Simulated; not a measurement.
Species: the americium ion Am2+. Configuration: [Rn] 5f7.

All-electron calculation, scalar-relativistic Kohn-Sham, HCTH/407, spin-unpolarised, spherical densities, finite nucleus; Fermi nuclear charge, rms radius 5.9048 fm. Program: a radial shooting solver on a logarithmic mesh with Libxc functionals.

Energy parts (Ry):
total: -60761.6928
kinetic: 72329.7357
electron-nucleus: -154517.4519
Hartree: 22457.7771
exchange-correlation: -1031.7538

Orbitals (lengths in bohr, moments of r in powers of bohr; r(90%) holds 90 % of the orbital's charge):
orbital  occ.  eigenvalue (Ry)  r(90%)      <r^2>      <r>
1s          2        -9215.321  0.0242  0.0002391  0.01302
2s          2        -1746.624  0.0854   0.003555  0.05461
2p          6        -1436.198  0.0840   0.003230  0.05131
3s          2        -446.5522   0.207    0.02276   0.1409
3p          6        -360.9765   0.218    0.02469   0.1458
3d         10        -290.1156   0.205    0.02060   0.1328
4s          2        -116.6795   0.434     0.1042   0.3040
4p          6        -88.72172   0.474     0.1226   0.3286
4d         10        -61.77523   0.502     0.1330   0.3401
4f         14        -33.64972   0.514     0.1294   0.3331
5s          2        -26.99262   0.882     0.4374   0.6257
5p          6        -18.18936    1.00     0.5586   0.7056
5d         10         -9.24129    1.20     0.7682   0.8224
5f          7         -1.21879    2.13      2.121    1.306
6s          2         -4.75869    1.97      2.137    1.383
6p          6         -2.69938    2.49      3.341    1.723

The highest occupied level is 5f at -16.582 eV. Summed over all electrons, <r^2> = 55.59 bohr^2, which gives a Langevin (diamagnetic) susceptibility term of -44 x 10^-6 cm^3/mol. The electron density at the nucleus is 8.746e+06 e/bohr^3 (large components only). The density falls to 0.001 e/bohr^3 at r = 3.69 bohr.

The calculation behind this took 0.19 s of wall time on one thread (processor not recorded).
